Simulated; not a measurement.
Results of a calculation; reference values are marked as such.
All-electron atom: Lr IV in [Rn] 5f13.5 7p0.5 (fractional occupations, a model configuration). Level of theory: scalar-relativistic Kohn-Sham, PBEsol, spin-polarised, spherical densities, point nucleus; open shells are filled with parallel spins first (spin-orbit coupling, left out, can overturn this in heavy ions) (a radial shooting solver on a logarithmic mesh with Libxc functionals).

Normalised radial functions P(r) = r R(r), r in bohr:

r	6s up	6s down	6p down
0.001738	0.1331	0.1330	0.0085
0.002039	0.1413	0.1411	0.0109
0.002393	0.1485	0.1484	0.0139
0.002808	0.1544	0.1543	0.0176
0.003295	0.1583	0.1582	0.0224
0.003867	0.1594	0.1593	0.0283
0.004538	0.1569	0.1567	0.0357
0.005326	0.1496	0.1495	0.0447
0.00625	0.1366	0.1365	0.0557
0.007334	0.1168	0.1167	0.0687
0.008607	0.0893	0.0892	0.0841
0.01002	0.0557	0.0556	0.1006
0.01176	0.0125	0.0125	0.1197
0.0138	-0.0374	-0.0374	0.1398
0.01619	-0.0914	-0.0913	0.1593
0.019	-0.1451	-0.1449	0.1761
0.0223	-0.1919	-0.1917	0.1870
0.02617	-0.2235	-0.2233	0.1880
0.03071	-0.2305	-0.2303	0.1745
0.03604	-0.2042	-0.2041	0.1424
0.04229	-0.1395	-0.1394	0.0889
0.04963	-0.0380	-0.0380	0.0148
0.05824	0.0877	0.0877	-0.0735
0.06834	0.2129	0.2128	-0.1625
0.07956	0.2994	0.2991	-0.2290
0.09337	0.3199	0.3197	-0.2571
0.1096	0.2423	0.2421	-0.2215
0.1286	0.0681	0.0680	-0.1148
0.1509	-0.1603	-0.1602	0.0465
0.1771	-0.3624	-0.3621	0.2183
0.2078	-0.4441	-0.4437	0.3367
0.2439	-0.3411	-0.3408	0.3407
0.2862	-0.0624	-0.0623	0.2033
0.3358	0.2935	0.2934	-0.0451
0.3941	0.5690	0.5686	-0.3163
0.4625	0.6181	0.6176	-0.4944
0.5427	0.3834	0.3830	-0.4867
0.6318	-0.0415	-0.0417	-0.2861
0.7414	-0.5474	-0.5472	0.0714
0.8701	-0.9434	-0.9429	0.4680
1.021	-1.1229	-1.1224	0.7889
1.198	-1.0768	-1.0766	0.9606
1.406	-0.8726	-0.8730	0.9668
1.65	-0.6072	-0.6080	0.8396
1.936	-0.3630	-0.3637	0.6377
2.272	-0.1848	-0.1850	0.4235
2.667	-0.0790	-0.0790	0.2445
3.129	-0.0277	-0.0277	0.1214
3.672	-0.0078	-0.0078	0.0507
4.275	-0.0018	-0.0018	0.0182
5.017	-0.0003	-0.0003	0.0049
5.887	0.0000	0.0000	0.0010
6.909	0.0000	0.0000	0.0002
8.108	0.0000	0.0000	0.0000
9.514	0.0000	0.0000	0.0000
11.17	0.0000	0.0000	0.0000

6s up: eigenvalue -101.36 eV, 5 radial nodes at r = 0.0123, 0.0522, 0.135, 0.295, 0.623 bohr, <r> = 1.16 bohr, 90 % of the charge inside 1.65 bohr. 6s down: eigenvalue -101.07 eV, 5 radial nodes at r = 0.0123, 0.0522, 0.135, 0.295, 0.623 bohr, <r> = 1.16 bohr, 90 % of the charge inside 1.65 bohr. 6p down: eigenvalue -58.782 eV, 4 radial nodes at r = 0.0510, 0.145, 0.327, 0.720 bohr, <r> = 1.47 bohr, 90 % of the charge inside 2.11 bohr.

Cost: the calculation behind this took 0.43 s of wall time on one thread (processor not recorded).
